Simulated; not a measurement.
Species: Rn66+. Configuration: [Ar] 3d2.

Method: scalar-relativistic Kohn-Sham, PBE, spin-polarised, spherical densities, finite nucleus; open shells are filled with parallel spins first (spin-orbit coupling, left out, can overturn this in heavy ions); Fermi nuclear charge, rms radius 5.6915 fm; computed with a radial shooting solver on a logarithmic mesh with Libxc functionals.

Energy parts (hartree):
part                       energy
total                 -18756.7605
kinetic                22097.9885
electron-nucleus      -42681.2211
Hartree                 2055.6190
exchange-correlation    -229.1469

Orbitals (lengths in bohr, moments of r in powers of bohr):
orbital  occ.  eigenvalue (hartree)      <r^2>       <r^4>
1s up       1             -3811.683  0.0003152   2.782e-07
1s down     1             -3811.677  0.0003152   2.782e-07
2s up       1             -845.0792   0.004687  0.00003803
2s down     1             -844.5956   0.004683  0.00003797
2p up       3             -745.7089   0.004042  0.00003222
2p down     3             -745.3089   0.004038  0.00003215
3s up       1             -326.1159    0.02737    0.001104
3s down     1             -325.5357    0.02741    0.001108
3p up       3             -297.4077    0.02784    0.001181
3p down     3             -296.8313    0.02790    0.001186
3d up       2             -274.4121    0.02206   0.0008084
3d down     0             -273.6703    0.02212   0.0008133
4s up       0             -169.5669    0.09744     0.01306
4s down     0             -169.3540    0.09761     0.01310
4p up       0             -158.1545     0.1025     0.01463
4p down     0             -157.9454     0.1027     0.01469

The highest occupied level is 3d up at -7467.1 eV. Spin moment in Bohr magnetons: 2. For comparison, the ionisation energy in NIST's Atomic Spectra Database is 7630 eV (theoretical). In exact Kohn-Sham theory the highest level is minus the ionisation energy, but local and semilocal functionals leave it too shallow, through self-interaction and a potential that decays too fast; potentials with the right tail come closer. The spin density at the nucleus is -86.7 e/bohr^3 (1s -13.0, 2s -276.2, 3s 202.5).

Cost: the calculation behind this took 0.13 s of wall time on one thread (processor not recorded).
